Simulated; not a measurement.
Task: Coherent X-ray form factor from a spherical all-electron density. All-electron calculation, Dirac Kohn-Sham, relativistic LDA (MacDonald-Vosko exchange, VWN5 correlation), spin-unpolarised, spherical densities, finite nucleus; Fermi nuclear charge, rms radius of each element as measured or else 0.836 A^(1/3) + 0.57 fm. Program: a radial shooting solver on a logarithmic mesh with Libxc functionals.

sin(theta)/lambda (1/angstrom)  f0 (electrons)
0.05                                    49.952
0.1                                     49.810
0.15                                    49.574
0.2                                     49.247
0.25                                    48.831
0.3                                     48.330
0.4                                     47.090
0.5                                     45.565
0.6                                     43.805
0.8                                     39.788
1                                       35.468
1.25                                    30.219
1.5                                     25.626
2                                       19.144

The species is in the configuration that NIST lists as its ground one. Which atom or ion scatters so?

Result: The berkelium ion Bk47+, [Kr] 4d10 4f4. Extrapolating in s^2 from the first two rows gives f0(0) = 50.0, near the electron count 50; among species with that count, the fall with angle is slower the higher Z, and the table is that of Z = 97; from so few rows the species is fixed only to a neighbour or two.

Time and hardware: the run behind this took 0.11 s of wall time on one thread (processor not recorded).
